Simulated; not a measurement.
`NCB(N)O` + `C[SiH2]N` → `C[SiH](N)CN` + `NBO`  (formal exchange of groups at a C–B bond)

Calculated with an electronic-structure code (gas phase, PBE0-D4/def2-TZVP geometries, no zero-point term in ΔE). CCSD(T)/CBS is the MP2 limit (def2-TZVPP, def2-QZVPP) plus CCSD(T) − MP2 in def2-TZVPP, frozen cores. This one scheme is used for every species. Functionals use def2-TZVPP. B3LYP here is the variant with VWN-RPA as its local correlation; programs differ in this. Each species was taken in one conformer, which may not be the lowest.

Is it downhill or uphill in electronic energy at CCSD(T)/CBS, and by how much? (An estimate is asked.)

Computed: Uphill: ΔE = +0.09 eV.

What do these levels give: PBE-D4, ωB97X-V, B2PLYP, B3LYP, MP2/def2-TZVPP, SCS-MP2/def2-TZVPP, CCSD/def2-TZVPP, CCSD(T)/def2-TZVPP, MP2/def2-QZVPP, SCS-MP2/def2-QZVPP, HF/CBS(def2), CCSD/CBS(def2)? (Estimate.)

The calculation gave: PBE-D4 0.10, ωB97X-V 0.10, B2PLYP 0.11, B3LYP 0.12, MP2/def2-TZVPP 0.08, SCS-MP2/def2-TZVPP 0.09, CCSD/def2-TZVPP 0.11, CCSD(T)/def2-TZVPP 0.11, MP2/def2-QZVPP 0.08, SCS-MP2/def2-QZVPP 0.08, HF/CBS(def2) 0.12, CCSD/CBS(def2) 0.10 eV.

Largest T1 diagnostic among the species: 0.012.

The D4 term adds −0.05 eV with B3LYP and −0.03 eV with PBE0; it sums over pairs of atoms, weighted by their polarisabilities, and B3LYP, whose exchange is more repulsive, gets the larger term.

Wall times of runs on species here (7 to 15 atoms): PBE-D4/def2-TZVPP single point (4 runs), 1.5 to 3.6 s each; CCSD(T)/def2-TZVPP single point (4 runs), 18 s to 16 min each. They ran on 2 to 4 threads of Arm Neoverse V1 (where recorded). Some hosts were shared, and the program was a development build.
